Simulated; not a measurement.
Species: Th21+. Configuration: [Xe] 4f14 5d1. All-electron calculation, scalar-relativistic Kohn-Sham, LDA (Slater exchange, VWN5 correlation), spin-polarised, spherical densities, finite nucleus; open shells are filled with parallel spins first (spin-orbit coupling, left out, can overturn this in heavy ions); Fermi nuclear charge, rms radius 5.7848 fm. Program: a radial shooting solver on a logarithmic mesh with Libxc functionals.

Unscreened Slater integrals over Kohn-Sham orbitals (cm^-1). They are taken over the spin-up orbitals.

F0(5d,5d): 244590
F2(5d,5d): 130660
F4(5d,5d): 90363
F0(5d,5p): 255870
F2(5d,5p): 135880
G1(5d,5p): 170560
G3(5d,5p): 108790
F0(5d,5s): 265100
G2(5d,5s): 123860
F0(5d,4f): 304950
F2(5d,4f): 90880
F4(5d,4f): 45972
G1(5d,4f): 26895
G3(5d,4f): 28551
G5(5d,4f): 23995
F0(5p,5p): 269630
F2(5p,5p): 146010
F0(5p,5s): 281150
G1(5p,5s): 188310
F0(5p,4f): 329340
F2(5p,4f): 107410
G2(5p,4f): 34006
G4(5p,4f): 31387
F0(5s,5s): 295140
F0(5s,4f): 354150
G3(5s,4f): 42215
F0(4f,4f): 548120
F2(4f,4f): 282820
F4(4f,4f): 182630
F6(4f,4f): 132990

Derived for the open shells (J is the average intra-shell exchange parameter used in DFT+U). 5d: Racah B = F2/49 - 5 F4/441 = 1642 cm^-1, C = 35 F4/441 = 7172 cm^-1, C/B = 4.37, F4/F2 = 0.692, J = (F2 + F4)/14 = 15790 cm^-1.

Cost: the calculation behind this took 0.27 s (wall time) on one thread (processor not recorded).
